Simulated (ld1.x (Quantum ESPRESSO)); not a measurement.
**Mo PAW: all-electron and pseudo phase curves**

```
Element                 : molybdenum (Mo)
Generator               : ld1.x (Quantum ESPRESSO) 7.5
Type                    : PAW
Functional              : PBE
Relativity              : scalar-relativistic
Frozen core             : [Ar] 3d10
Valence charge          : 14
Reference configuration : 4s2 4p6 4d5 5s0 5p0 (charge +1)
Partial waves           : 4s (bound): rcut 1.45, rcutus 1.65 bohr; 5s (bound, empty): rcut 1.45, rcutus 1.65 bohr; 4p (bound): rcut 1.80, rcutus 2.05 bohr; 5p (bound, empty): rcut 1.80, rcutus 2.05 bohr; 4d (bound): rcut 1.45, rcutus 1.55 bohr; 4d channel at -0.4 Ry: rcut 1.45, rcutus 1.55 bohr
Local potential         : all-electron potential smoothed inside 1.60 bohr (lloc = -1)
Core correction         : Bessel-smoothed model core, default radius (core density twice the valence density)
Augmentation charge     : BESSEL, radius 1.55 bohr
```

The phase is arctan(r·u′/u) with u = r·R(r), unwrapped; energies in Ry, scanned from -7 to 5 Ry. A pole is an energy at which the radial function vanishes at the test radius. The pseudo phase is shifted by a multiple of π to meet the all-electron one at the reference energy, and phase errors are pseudo minus all-electron; the curves can meet again beyond the range given. Levels narrower than the energy grid can be missing from the lists of poles.

```json
{"channel": "s", "radius (bohr)": "2.24", "reference energy (Ry)": "-0.72", "poles, all-electron": "-5.07, 4.73", "poles, pseudo": "-5.07", "unbroken range about the reference energy with phases within 0.05 rad": "below 4.8", "phase error 1 Ry above the reference energy (rad)": "+0.007"}
{"channel": "p", "radius (bohr)": "2.24", "reference energy (Ry)": "-0.43", "poles, all-electron": "-3.01", "poles, pseudo": "-3.01", "unbroken range about the reference energy with phases within 0.05 rad": "below 1.4", "phase error 1 Ry above the reference energy (rad)": "-0.004"}
{"channel": "d", "radius (bohr)": "2.24", "reference energy (Ry)": "-0.77", "poles, all-electron": "0.25", "poles, pseudo": "0.25", "unbroken range about the reference energy with phases within 0.05 rad": "the whole range", "phase error 1 Ry above the reference energy (rad)": "-0.000"}
```

The ghost test of this file was not conclusive. Its overlap operator is not positive definite in a basis up to 400 Ry (lowest eigenvalue s -1.09, p -0.21, d -2.11), so the file is unfit for use: the generalised eigenproblem breaks down once the basis is large enough, and its test numbers describe a broken file.

Phases in the s channel:

```json
{"E (Ry)": "-7.00", "all-electron": "1.351", "pseudo": "1.351"}
{"E (Ry)": "-6.74", "all-electron": "1.339", "pseudo": "1.339"}
{"E (Ry)": "-6.48", "all-electron": "1.324", "pseudo": "1.324"}
{"E (Ry)": "-6.22", "all-electron": "1.301", "pseudo": "1.302"}
{"E (Ry)": "-5.96", "all-electron": "1.263", "pseudo": "1.264"}
{"E (Ry)": "-5.70", "all-electron": "1.175", "pseudo": "1.176"}
{"E (Ry)": "-5.44", "all-electron": "0.654", "pseudo": "0.656"}
{"E (Ry)": "-5.18", "all-electron": "-1.444", "pseudo": "-1.444"}
{"E (Ry)": "-4.92", "all-electron": "-1.647", "pseudo": "-1.647"}
{"E (Ry)": "-4.66", "all-electron": "-1.708", "pseudo": "-1.708"}
{"E (Ry)": "-4.40", "all-electron": "-1.742", "pseudo": "-1.741"}
{"E (Ry)": "-4.14", "all-electron": "-1.765", "pseudo": "-1.764"}
{"E (Ry)": "-3.88", "all-electron": "-1.784", "pseudo": "-1.784"}
{"E (Ry)": "-3.62", "all-electron": "-1.803", "pseudo": "-1.802"}
{"E (Ry)": "-3.36", "all-electron": "-1.820", "pseudo": "-1.820"}
{"E (Ry)": "-3.10", "all-electron": "-1.839", "pseudo": "-1.838"}
{"E (Ry)": "-2.84", "all-electron": "-1.859", "pseudo": "-1.858"}
{"E (Ry)": "-2.58", "all-electron": "-1.881", "pseudo": "-1.881"}
{"E (Ry)": "-2.32", "all-electron": "-1.907", "pseudo": "-1.906"}
{"E (Ry)": "-2.06", "all-electron": "-1.937", "pseudo": "-1.936"}
{"E (Ry)": "-1.80", "all-electron": "-1.972", "pseudo": "-1.972"}
{"E (Ry)": "-1.54", "all-electron": "-2.017", "pseudo": "-2.017"}
{"E (Ry)": "-1.28", "all-electron": "-2.073", "pseudo": "-2.073"}
{"E (Ry)": "-1.02", "all-electron": "-2.148", "pseudo": "-2.147"}
{"E (Ry)": "-0.76", "all-electron": "-2.249", "pseudo": "-2.249"}
{"E (Ry)": "-0.50", "all-electron": "-2.393", "pseudo": "-2.393"}
{"E (Ry)": "-0.24", "all-electron": "-2.602", "pseudo": "-2.601"}
{"E (Ry)": "0.02", "all-electron": "-2.901", "pseudo": "-2.898"}
{"E (Ry)": "0.28", "all-electron": "-3.276", "pseudo": "-3.270"}
{"E (Ry)": "0.54", "all-electron": "-3.643", "pseudo": "-3.633"}
{"E (Ry)": "0.80", "all-electron": "-3.927", "pseudo": "-3.916"}
{"E (Ry)": "1.06", "all-electron": "-4.124", "pseudo": "-4.112"}
{"E (Ry)": "1.32", "all-electron": "-4.260", "pseudo": "-4.248"}
{"E (Ry)": "1.58", "all-electron": "-4.356", "pseudo": "-4.344"}
{"E (Ry)": "1.84", "all-electron": "-4.427", "pseudo": "-4.414"}
{"E (Ry)": "2.10", "all-electron": "-4.481", "pseudo": "-4.468"}
{"E (Ry)": "2.36", "all-electron": "-4.524", "pseudo": "-4.510"}
{"E (Ry)": "2.62", "all-electron": "-4.559", "pseudo": "-4.544"}
{"E (Ry)": "2.88", "all-electron": "-4.588", "pseudo": "-4.571"}
{"E (Ry)": "3.14", "all-electron": "-4.612", "pseudo": "-4.594"}
{"E (Ry)": "3.40", "all-electron": "-4.633", "pseudo": "-4.613"}
{"E (Ry)": "3.66", "all-electron": "-4.652", "pseudo": "-4.630"}
{"E (Ry)": "3.92", "all-electron": "-4.669", "pseudo": "-4.643"}
{"E (Ry)": "4.18", "all-electron": "-4.684", "pseudo": "-4.654"}
{"E (Ry)": "4.44", "all-electron": "-4.698", "pseudo": "-4.662"}
{"E (Ry)": "4.70", "all-electron": "-4.711", "pseudo": "-4.667"}
{"E (Ry)": "4.96", "all-electron": "-4.723", "pseudo": "-4.668"}
```

The calculation behind this took 2.5 s on one thread (processor not recorded).
